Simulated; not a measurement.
Initial-state core-level shifts of neutral fermium when its valence configuration changes from [Rn] 5f12 7s2. Calculated with a radial shooting solver on a logarithmic mesh with Libxc functionals: scalar-relativistic Kohn-Sham, LDA (Slater exchange, Perdew-Wang correlation), spin-polarised, spherical densities, finite nucleus; open shells are filled with parallel spins first (spin-orbit coupling, left out, can overturn this in heavy ions); Fermi nuclear charge, rms radius 5.89 fm (estimated from 0.836 A^(1/3) + 0.57 fm). Shifts are changes of the shell-averaged eigenvalues in eV (positive: less bound); the change of the density at the nucleus, which sets a Mossbauer isomer shift, is in e/bohr^3, on a base of 1.362e+07.

valence                4s       4f       5s       5d  density at nucleus
5f13 7s1           +5.410   +5.428   +5.406   +5.242                -412
5f10 6d2 7s2      -11.826  -11.871  -11.588  -10.877                +478
5f11 6d1 7s2       -5.885   -5.906   -5.802   -5.499                +236
5f11.5 7s2 7p0.5   -4.233   -4.243   -4.209   -4.087                +160
5f12 6d1 7s1       +0.204   +0.205   +0.216   +0.234                -255
5f12 6d0.5 7s1.5   +0.084   +0.084   +0.090   +0.100                -130
5f12 7s1 7p1       -1.733   -1.732   -1.736   -1.747                -233
5f12 7s1.5 7p0.5   -0.937   -0.936   -0.938   -0.943                -108
5f11 7s2 7p1       -8.630   -8.650   -8.561   -8.285                +332

Timing: 10 timed runs behind this took 0.2 to 0.44 s of wall time each (median 0.21 s), on one thread (processor not recorded).
